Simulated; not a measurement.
Reaction (ligand exchange at the Al–F bond): `O=[CH][AlH][F]` + NH₃ → `[NH2][AlH][CH]=O` + H–F

Gas-phase electronic energies from the program, PBE0-D4/def2-TZVP geometries. CCSD(T)/CBS is the MP2 limit (def2-TZVPP, def2-QZVPP) plus CCSD(T) − MP2 in def2-TZVPP, frozen cores. This one scheme is used for every species. Functionals use def2-TZVPP. HSE06 is defined as in plane-wave codes. Each species was taken in one conformer, which may not be the lowest.

Question: Is it downhill or uphill in electronic energy at CCSD(T)/CBS, and by how much? (An estimate is asked.)

Answer: Computed: Uphill: ΔE = +86.9 kJ/mol.

Question: What do these levels give: HSE06-D4, revPBE, PBE0, r2SCAN0, CCSD(T)/def2-SVP, HF/def2-TZVPP? (Estimate.)

Answer: the program gave: HSE06-D4 84.0, revPBE 90.6, PBE0 86.9, r2SCAN0 88.5, CCSD(T)/def2-SVP 90.9, HF/def2-TZVPP 98.7 kJ/mol.

Largest T1 diagnostic among the species: 0.015.

The D4 term adds −4.9 kJ/mol with B3LYP and −2.7 kJ/mol with PBE0; it sums over pairs of atoms, weighted by their polarisabilities, and B3LYP, whose exchange is more repulsive, gets the larger term. Leaving LDA and LC-ωPBE aside and taking each functional with its dispersion term where it has one, the values, not all of them listed here, spread over 10.5 kJ/mol, from revPBE-D4 to B97M-V. LDA lies −9.7 kJ/mol from PBE without D4. At CCSD(T), def2-SVP lies +3.9 kJ/mol from the extrapolated value and def2-TZVPP +0.3 kJ/mol.

B3LYP here is the variant with VWN-RPA as its local correlation; programs differ in this.

Wall times of runs on species here (2 to 8 atoms): CCSD(T)/def2-SVP single point (4 runs), 0.15 to 2.1 s each; PBE-D4/def2-TZVPP single point (4 runs), 0.2 to 2.4 s each; MP2/def2-QZVPP single point (2 runs), 9.5 to 16 s each; PBE0-D4/def2-TZVP vibrational analysis (4 runs), 1.2 to 96 s each. They ran on 2 threads of AMD EPYC 7R13 or Arm Neoverse V1 (where recorded). Some hosts were shared, and the program was a development build.
